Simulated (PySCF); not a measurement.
**Finite-field polarisability of Sb²⁺ (antimony, charge +2)**

[Kr] 4d10 5s2 5p1, 2P determinant. Calculation: PySCF 2.14, in aug-cc-pVQZ-DK3; scalar relativity by spin-free X2C-1e. Frozen: [Kr] 4d10. Energy changes in a uniform field (μhartree):

```csv
axis,F (au),HF,MP2,CCSD,CCSD(T)
x,0.0034,-97.804,-96.433,-95.865,-95.859
x,0.0068,-391.249,-385.771,-383.497,-383.473
y,0.0034,-97.715,-96.707,-96.592,-96.613
y,0.0068,-390.990,-386.961,-386.498,-386.583
```

By symmetry the remaining axis equals x.

(1) Derive α along x at CCSD(T) from the two fields.

(2) And the mean polarisability at each level?

## Answers

(1) With ΔE = −αF²/2 − γF⁴/24, α = −(16 ΔE(F) − ΔE(2F))/(6F²) = 16.58 bohr³.

(2) The components xx, yy, zz at CCSD(T) are 16.58, 16.71, 16.58, the third axis being equal by symmetry to one of the two computed. Means: HF 16.91, MP2 16.70, CCSD 16.63, CCSD(T) 16.63 bohr³.
